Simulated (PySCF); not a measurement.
PySCF input (HF/def2-TZVPD):

```python
from pyscf import gto, scf, dft

mol = gto.M(
    atom='''
    C    -0.37708342    1.08626761    0.16283026
    C    -1.12385045   -0.28975267    0.04106663
    C     0.33463378   -0.17758331   -0.04545889
    O     1.38188572   -0.73333852   -0.18772459
    H    -0.34007347    1.55204714    1.14085017
    H    -0.46474761    1.77957040   -0.66571637
    H    -1.68856913   -0.47548796   -0.86526580
    H    -1.56389500   -0.70301121    0.94130074
    ''',
    basis='def2-tzvpd',
    charge=0,
    spin=0,
    verbose=4,
)

mf = scf.RHF(mol).density_fit(auxbasis='def2-universal-jkfit')
mf.conv_tol = 1e-9
mf.max_cycle = 100
mf.max_memory = 1500
mf.kernel()
if not mf.converged:
    mf = mf.newton()
    mf.kernel(mf.make_rdm1())
mf.analyze()
```

End of the output:

```
Extra cycle  E= -190.801602877088  delta_E= -7.96e-12  |g|= 1.98e-06  |ddm|= 1.27e-05
converged SCF energy = -190.801602877088
**** SCF Summaries ****
Total Energy =                        -190.801602877087646
Nuclear Repulsion Energy =             109.024345728868752
One-electron Energy =                 -474.629820356209677
Two-electron Energy =                  174.803871750253279
Two-electron Coulomb Energy =          200.015636132773380
DFT Exchange-Correlation Energy =      -25.211764382520101
HOMO-LUMO gap [eV] =                    12.421233291485716
**** MO energy ****
MO #1   energy= -20.5674248116324  occ= 2
MO #2   energy= -11.3482194853962  occ= 2
MO #3   energy= -11.2554636265221  occ= 2
MO #4   energy= -11.2549775942815  occ= 2
MO #5   energy= -1.40471350517148  occ= 2
MO #6   energy= -1.15587975314767  occ= 2
MO #7   energy= -0.867523083161643 occ= 2
MO #8   energy= -0.760371509046092 occ= 2
MO #9   energy= -0.677733434037931 occ= 2
MO #10  energy= -0.674501789859678 occ= 2
MO #11  energy= -0.614036431129133 occ= 2
MO #12  energy= -0.551503157856054 occ= 2
MO #13  energy= -0.519396029836685 occ= 2
MO #14  energy= -0.468470514759598 occ= 2
MO #15  energy= -0.390825154608653 occ= 2
MO #16  energy= 0.0656467532300837 occ= 0
MO #17  energy= 0.0868812529893418 occ= 0
MO #18  energy= 0.0890307424158589 occ= 0
MO #19  energy= 0.0967810537057365 occ= 0
MO #20  energy= 0.13142667838885   occ= 0
MO #21  energy= 0.136904315437126  occ= 0
MO #22  energy= 0.137168896044739  occ= 0
MO #23  energy= 0.159234850600619  occ= 0
MO #24  energy= 0.170508557389616  occ= 0
MO #25  energy= 0.173885709893553  occ= 0
MO #26  energy= 0.207819530687957  occ= 0
MO #27  energy= 0.214129567267387  occ= 0
MO #28  energy= 0.229300918603591  occ= 0
MO #29  energy= 0.248565536804349  occ= 0
MO #30  energy= 0.252010035293248  occ= 0
MO #31  energy= 0.268369806304065  occ= 0
MO #32  energy= 0.279213236237255  occ= 0
MO #33  energy= 0.287284928332005  occ= 0
MO #34  energy= 0.314579981988631  occ= 0
MO #35  energy= 0.324553245729918  occ= 0
MO #36  energy= 0.335995621731328  occ= 0
MO #37  energy= 0.336514257015988  occ= 0
MO #38  energy= 0.372958381188047  occ= 0
MO #39  energy= 0.3806850704543    occ= 0
MO #40  energy= 0.389941723589583  occ= 0
MO #41  energy= 0.398954273269466  occ= 0
MO #42  energy= 0.424041573435393  occ= 0
MO #43  energy= 0.42936580907712   occ= 0
MO #44  energy= 0.432023946914926  occ= 0
MO #45  energy= 0.433112097010383  occ= 0
MO #46  energy= 0.434638052080639  occ= 0
MO #47  energy= 0.441391507203233  occ= 0
MO #48  energy= 0.442184640219813  occ= 0
MO #49  energy= 0.456305850082589  occ= 0
MO #50  energy= 0.461068362598461  occ= 0
MO #51  energy= 0.463391098876342  occ= 0
MO #52  energy= 0.467978173562571  occ= 0
MO #53  energy= 0.506620757514994  occ= 0
MO #54  energy= 0.515076936404481  occ= 0
MO #55  energy= 0.541014146098928  occ= 0
MO #56  energy= 0.546654724480392  occ= 0
MO #57  energy= 0.552965637882058  occ= 0
MO #58  energy= 0.585154912390145  occ= 0
MO #59  energy= 0.633873815456105  occ= 0
MO #60  energy= 0.639221131370435  occ= 0
MO #61  energy= 0.662979990187616  occ= 0
MO #62  energy= 0.669194770330117  occ= 0
MO #63  energy= 0.67758194504783   occ= 0
MO #64  energy= 0.680099434594673  occ= 0
MO #65  energy= 0.714353255542661  occ= 0
MO #66  energy= 0.726950866692406  occ= 0
MO #67  energy= 0.743827665596203  occ= 0
MO #68  energy= 0.750577850355441  occ= 0
MO #69  energy= 0.751953167880611  occ= 0
MO #70  energy= 0.758400667479652  occ= 0
MO #71  energy= 0.797237162749559  occ= 0
MO #72  energy= 0.81561549038704   occ= 0
MO #73  energy= 0.816801110052017  occ= 0
MO #74  energy= 0.839218145922551  occ= 0
MO #75  energy= 0.860822396902526  occ= 0
MO #76  energy= 0.863587223456053  occ= 0
MO #77  energy= 0.889327481553572  occ= 0
MO #78  energy= 0.992901903048311  occ= 0
MO #79  energy= 1.00817841980787   occ= 0
MO #80  energy= 1.02166261241045   occ= 0
MO #81  energy= 1.08982700588638   occ= 0
MO #82  energy= 1.11335967844699   occ= 0
MO #83  energy= 1.1740378107122    occ= 0
MO #84  energy= 1.17444577535312   occ= 0
MO #85  energy= 1.21961190056666   occ= 0
MO #86  energy= 1.22543295153153   occ= 0
MO #87  energy= 1.26393966334235   occ= 0
MO #88  energy= 1.31720867776389   occ= 0
MO #89  energy= 1.34509713654409   occ= 0
MO #90  energy= 1.37307537513584   occ= 0
MO #91  energy= 1.4000558454211    occ= 0
MO #92  energy= 1.41802887989323   occ= 0
MO #93  energy= 1.42715480621738   occ= 0
MO #94  energy= 1.48539891714833   occ= 0
MO #95  energy= 1.5253479502263    occ= 0
MO #96  energy= 1.54489801379757   occ= 0
MO #97  energy= 1.7388228824303    occ= 0
MO #98  energy= 1.80767710538844   occ= 0
MO #99  energy= 1.93317482656132   occ= 0
MO #100 energy= 1.9738424627508    occ= 0
MO #101 energy= 1.9882800774532    occ= 0
MO #102 energy= 2.05091889426945   occ= 0
MO #103 energy= 2.07197015543632   occ= 0
MO #104 energy= 2.07525024044124   occ= 0
MO #105 energy= 2.08159106969185   occ= 0
MO #106 energy= 2.09662698141943   occ= 0
MO #107 energy= 2.12714286995378   occ= 0
[...]
```
